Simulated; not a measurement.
Cn, configuration [Rn] 5f14 6d9.75 7s2 7p0.25 (fractional occupations, a model configuration).

All-electron calculation, Dirac Kohn-Sham, SOGGA, spin-unpolarised, spherical densities, point nucleus; open shells fill j = l - 1/2 first. Program: a radial shooting solver on a logarithmic mesh with Libxc functionals.

Energy parts (Ry):
| part | energy |
|---|---|
| total | -95025.0029 |
| kinetic | 139205.3090 |
| electron-nucleus | -266672.5917 |
| Hartree | 33831.3722 |
| exchange-correlation | -1389.0924 |

Orbitals (lengths in bohr, moments of r in powers of bohr; <r^-3> diverges for s and p1/2):
| orbital | occ. | eigenvalue (Ry) | <r> | <r^2> | <r^-3> |
|---|---|---|---|---|---|
| 1s1/2 | 2 | -14178.04 | 0.009720 | 0.0001386 | - |
| 2s1/2 | 2 | -2881.282 | 0.03996 | 0.001973 | - |
| 2p1/2 | 2 | -2789.415 | 0.03115 | 0.001281 | - |
| 2p3/2 | 4 | -1988.107 | 0.04462 | 0.002434 | 74050 |
| 3s1/2 | 2 | -770.6259 | 0.1062 | 0.01310 | - |
| 3p1/2 | 2 | -730.2462 | 0.09850 | 0.01151 | - |
| 3p3/2 | 4 | -536.4342 | 0.1225 | 0.01751 | 20130 |
| 3d3/2 | 4 | -480.3211 | 0.1044 | 0.01281 | 3647 |
| 3d5/2 | 6 | -447.4482 | 0.1109 | 0.01432 | 2426 |
| 4s1/2 | 2 | -219.5367 | 0.2282 | 0.05905 | - |
| 4p1/2 | 2 | -200.6514 | 0.2243 | 0.05759 | - |
| 4p3/2 | 4 | -145.4663 | 0.2683 | 0.08183 | 5898 |
| 4d3/2 | 4 | -118.2085 | 0.2596 | 0.07766 | 1046 |
| 4d5/2 | 6 | -109.3658 | 0.2712 | 0.08450 | 670.2 |
| 4f5/2 | 6 | -73.58175 | 0.2504 | 0.07237 | 182.4 |
| 4f7/2 | 8 | -70.98210 | 0.2558 | 0.07537 | 165.1 |
| 5s1/2 | 2 | -56.62707 | 0.4518 | 0.2287 | - |
| 5p1/2 | 2 | -48.37782 | 0.4605 | 0.2385 | - |
| 5p3/2 | 4 | -32.58479 | 0.5469 | 0.3357 | 1680 |
| 5d3/2 | 4 | -21.18203 | 0.5785 | 0.3793 | 268.8 |
| 5d5/2 | 6 | -18.96581 | 0.6043 | 0.4136 | 168.4 |
| 6s1/2 | 2 | -10.06028 | 0.9259 | 0.9553 | - |
| 6p1/2 | 2 | -7.14631 | 0.9925 | 1.103 | - |
| 5f5/2 | 6 | -5.54869 | 0.7035 | 0.5758 | 33.70 |
| 5f7/2 | 8 | -5.08495 | 0.7206 | 0.6045 | 29.93 |
| 6p3/2 | 4 | -3.89334 | 1.232 | 1.702 | 320.2 |
| 6d3/2 | 4 | -0.77883 | 1.658 | 3.203 | 30.39 |
| 7s1/2 | 2 | -0.72242 | 2.421 | 6.657 | - |
| 6d5/2 | 5.75 | -0.54276 | 1.813 | 3.869 | 17.09 |
| 7p1/2 | 0.25 | -0.21108 | 3.271 | 12.63 | - |

The highest occupied level is 7p1/2 at -2.872 eV. Summed over all electrons, <r^2> = 79.71 bohr^2, which gives a Langevin (diamagnetic) susceptibility term of -63.1 x 10^-6 cm^3/mol. The density falls to 0.001 e/bohr^3 at r = 4.34 bohr.

The calculation behind this needed 0.35 s of wall time on one thread of Arm Neoverse N1. The host was shared, so the time is rough.
